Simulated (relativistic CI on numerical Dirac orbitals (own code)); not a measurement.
## Line list: Forbidden lines, Sg LXXVIII

Calculated at this level of theory: Dirac-Coulomb-Breit CI, separate exchange-only KLI orbitals for each configuration, model QED (radiative potential, 1s self-energy scaled to tabulated hydrogen-like ionisation energies), unscaled Slater integrals (own radial code, finite nucleus).

CI space (outside the closed core [Ar]): 3d10 4s, 3d10 4p, 3d10 4d, 3d10 4f, 3d10 5s, 3d10 5p, 3d10 5d, 3d10 5f, 3d10 5g, 3d9 4s2, 3d9 4p2, 3d8 4s 4p2, 3d10 6s, 3d9 4p 4d, 3d10 6p, 3d9 4s 4p. Levels of other configurations are missing.

```csv
λ vac (nm),Lower,Upper,Type,A (s⁻¹),gf,Branching (%)
0.23588,3d10 4p 2P°_3/2 [3],3d9 4p 4d 2P°_1/2 [166],E2,9.05e+10,1.51e-04,n/a
0.23685,3d10 4p 2P°_1/2 [2],3d9 4p 4d 4F°_5/2 [98],E2,6.87e+10,3.46e-04,n/a
0.23731,3d10 4p 2P°_3/2 [3],3d9 4p 4d 4F°_7/2 [156],E2,8.40e+10,5.67e-04,n/a
0.25334,3d10 4p 2P°_3/2 [3],3d9 4p 4d 2P°_3/2 [138],E2,3.15e+11,1.21e-03,n/a
0.25393,3d10 4p 2P°_3/2 [3],3d9 4p 4d 2P°_1/2 [134],E2,2.72e+11,5.26e-04,n/a
0.25437,3d10 4p 2P°_1/2 [2],3d9 4p 4d 2F°_5/2 [78],E2,3.72e+11,2.17e-03,n/a
0.25447,3d10 4p 2P°_1/2 [2],3d9 4p 4d 2P°_3/2 [76],E2,3.88e+11,1.51e-03,n/a
0.25455,3d10 4p 2P°_3/2 [3],3d9 4p 4d 2P°_1/2 [131],E2,1.27e+11,2.46e-04,n/a
0.25467,3d10 4p 2P°_3/2 [3],3d9 4p 4d 2D°_5/2 [129],E2,2.57e+11,1.50e-03,n/a
0.25504,3d10 4p 2P°_3/2 [3],3d9 4p 4d 2F°_7/2 [126],E2,1.81e+11,1.41e-03,n/a
0.26287,3d10 4p 2P°_1/2 [2],3d9 4p 4d 4F°_5/2 [58],E2,6.09e+10,3.78e-04,n/a
0.31463,3d10 4s 2S_1/2 [1],3d9 4s2 2D_3/2 [22],E2,8.08e+10,4.80e-04,36.9
0.31541,3d10 4p 2P°_1/2 [2],3d9 4s 4p 2F°_5/2 [25],E2,6.60e+10,5.90e-04,51.2
0.31575,3d10 4p 2P°_3/2 [3],3d9 4s 4p 4D°_5/2 [51],E2,3.05e+10,2.73e-04,14.4
0.31600,3d10 4p 2P°_3/2 [3],3d9 4s 4p 2F°_7/2 [50],E2,6.67e+10,7.99e-04,82.0
0.34686,3d10 4s 2S_1/2 [1],3d9 4s2 2D_5/2 [15],E2,6.58e+10,7.12e-04,97.5
0.34756,3d10 4p 2P°_1/2 [2],3d9 4s 4p 2P°_3/2 [21],E2,7.85e+10,5.69e-04,55.8
0.34770,3d10 4p 2P°_1/2 [2],3d9 4s 4p 2F°_5/2 [20],E2,5.83e+10,6.34e-04,51.6
0.34816,3d10 4p 2P°_3/2 [3],3d9 4s 4p 4D°_7/2 [35],E2,3.40e+10,4.94e-04,34.6
0.34830,3d10 4p 2P°_3/2 [3],3d9 4s 4p 2D°_5/2 [33],E2,4.10e+10,4.47e-04,10.7
```

Terms are leading LS components. Brackets give the number of a level in order of energy, since labels repeat. The list gives strong lines, with weight on those to low levels, among the lowest 168 of 379 levels, so that lines to higher ones, which can be the strongest, are missing. Levels whose partners in the same complex of configurations lie outside the list can be far off, and so can their lines. Rates are taken at the computed energies, electric ones in the length gauge.

At this charge energies of transitions that change n are usually good to better than 1 %, and those within a shell (Δn = 0) to a few per cent.

LS names give the leading component of a level, which can be under half, so a name can repeat, a term be missing and a line seem to break the LS rules.

Time and hardware: the calculation behind this took 0.97 s of wall time on one thread (processor not recorded).
